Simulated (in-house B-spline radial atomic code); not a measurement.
# RPA and G0W0 on LDA exchange-only: Mt V (Mt4+)

Configuration [Rn] 5f14 6d5, highest spin, mean-field start LDA exchange-only. Computed with a B-spline radial code for spherical atoms: all electrons, scalar-relativistic (spin-free one-electron X2C), finite nucleus, each spin shell either full or empty, empty states to l = 9 with an (l + 1/2)⁻⁴ tail; G0W0 by contour deformation at full frequency.

Without the two-electron picture change, the correlation of inner shells comes somewhat too large for so heavy an element.

Command:
```bash
python run_gw.py task.json out
```
Settings (radii: box in bohr, nucleus in fm):
```
Z                        109
electrons                105
configuration            [Rn] 5f14 6d5
hamiltonian              x2c
method                   lda,
lmax                     9
rms_radius               6.01962
spin_polarised           True
box_radius               11.96
intervals                66
```

Cost of the run: 14 s on 1 thread of Arm Neoverse V2, on a shared host.

Energies (hartree):

```json
{"term": "mean-field total", "value": "-43645.44855"}
{"term": "Hartree-Fock functional on these orbitals", "value": "-43667.66303"}
{"term": "direct second order", "value": "-11.654"}
{"term": "second-order exchange", "value": "2.8194"}
{"term": "SOSEX correction", "value": "2.6703"}
```

Q: What is the RPA correlation energy, and what remains with SOSEX?

A: RPA gives -10.293 hartree (-2.67 eV per electron); RPA + SOSEX gives -7.6226, and the second-order doubles -8.8348 hartree (no singles). RPA lacks exchange-type terms and so overcorrelates at short range.

Quasi-particle levels (eV):

| level | occupied | mean field | Σx - vxc | Σc | QP weight | G0W0 |
| --- | --- | --- | --- | --- | --- | --- |
| 6d up | yes | -46.57 | -7.47 | ? | ? | ? |
| 5f down | yes | -91.36 | -16.65 | 3.87 | 0.874 | -104.14 |
| 6p down | yes | -91.83 | -10.99 | 0.34 | 0.903 | -102.48 |
| 7s up | no | -44.56 | 5.29 | -1.87 | 0.937 | -41.13 |

G0W0 = mean field + (Σx - vxc) + Σc, with Σc (partial-wave tail included) taken at the quasi-particle energy. Only the outer levels were computed. Levels of low weight are left out.

Q: Where does G0W0 put 6d up?

A: At -54.69 eV, with Σc = -0.65 eV and a quasi-particle weight of 0.925. The tabulated removal energy is 50 ± 1.9 eV (NIST, tabulated theory); the calculation leaves out spin-orbit coupling, Breit and QED terms, and what these don't explain is the method's own error.
